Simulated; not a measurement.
Reactions of CH₇BGeS, SMILES `CB[S][GeH3]`.

Gas-phase electronic energies from the program, PBE0-D4/def2-TZVP geometries. CCSD(T)/CBS adds triple-zeta CCSD(T) − MP2 to the extrapolated MP2 energy (def2 sets, frozen cores). This one scheme is used for every species. For Ge outer-core shells are correlated without core-valence functions, which leaves a few kJ/mol of doubt a bond. Scalar relativity is left out up to krypton. One conformer a species, not always the lowest.

| reaction | CCSD(T)/CBS(def2) (kJ/mol) |
| --- | --- |
| `CB[S][GeH3]` + `O[SiH](Cl)Cl` → `Cl[SiH](Cl)[O][GeH3]` + `CBS` | ? |
| `CB[S][GeH3]` + `N[SiH2]N` → `CB[SiH](N)N` + `[SH][GeH3]` | 130 |
| `CB[S][GeH3]` + `[F][AlH][GeH3]` → `C[BH][AlH][F]` + `[GeH3][S][GeH3]` | 108 |
| `CB[S][GeH3]` + `N[SiH](O)O` → `O[SiH](O)[NH][GeH3]` + `CBS` | 31 |
| `CB[S][GeH3]` + `C=C([SiH3])[SiH3]` → `C=[C]([SiH3])[GeH3]` + `CBS[SiH3]` | 0 |
| `CB[S][GeH3]` + NH₃ → `CBN` + `[SH][GeH3]` | ? |
| `CB[S][GeH3]` + `F[SiH](F)[GeH3]` → `C[BH][GeH3]` + `F[SiH](F)[S][GeH3]` | 34 |
| `CB[S][GeH3]` + ethanol → `CBOCC` + `[SH][GeH3]` | ? |
| `CB[S][GeH3]` + `F[SiH](F)F` → `CB[Si](F)(F)F` + `[SH][GeH3]` | 119 |
| `CB[S][GeH3]` + `BC([SiH3])Cl` → `CBC([SiH3])Cl` + `B[S][GeH3]` | -4 |

(1) Fill in the missing values. (Best estimate.)

Largest T1 diagnostic: 0.014, for `B[S][GeH3]`.

Results:

(1) The program gave: `CB[S][GeH3]` + `O[SiH](Cl)Cl` → `Cl[SiH](Cl)[O][GeH3]` + `CBS`: -1.0 kJ/mol; `CB[S][GeH3]` + NH₃ → `CBN` + `[SH][GeH3]`: -41.6 kJ/mol; `CB[S][GeH3]` + ethanol → `CBOCC` + `[SH][GeH3]`: -56.8 kJ/mol.

Wall times of runs on species here (4 to 14 atoms): PBE0-D4/def2-TZVP relaxation (27 runs), 2.4 to 97 s each on 2 to 4 threads, plus one NVIDIA H100 GPU for one of the runs; PBE0-D4/def2-TZVP vibrational analysis (20 runs), 7.5 s to 9.6 min each on 2 to 4 threads. They ran on various AMD EPYC, Arm Neoverse and Intel Xeon processors (where recorded). Some hosts and some GPUs were shared, and the program was a development build.
